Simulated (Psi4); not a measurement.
Input for Psi4:
```
memory 2 GB

molecule {
0 1
C    -0.00784167    1.11611200    0.31081817
C     0.00437126   -1.10877415    0.33611934
C     0.74234133    0.00016550   -0.34377631
C    -0.73861092   -0.00805308   -0.35162749
H    -0.01393707    1.17992953    1.39377732
H    -0.01059335    2.08133280   -0.18052822
H    -0.00115845   -1.14801157    1.42025042
H     0.01227604   -2.08489068   -0.13315037
H     1.50009494   -0.00423893   -1.09685445
H    -1.48824206   -0.02082279   -1.11269693
}

set {
  basis sto-3g
}

energy('pbe')
print_variables()
```

Problem. Estimate the nuclear repulsion energy that PBE/STO-3G (Psi4) returns for this input.

Solution. 116.8912 Eh

Problem. What is the computed total energy (PBE/STO-3G)?

Solution. -307.676927 Ry

Problem. Predict the dipole moment from PBE/STO-3G.

Solution. 0.60 D

Problem. What number of basis functions does PBE/STO-3G give?

Solution. 26
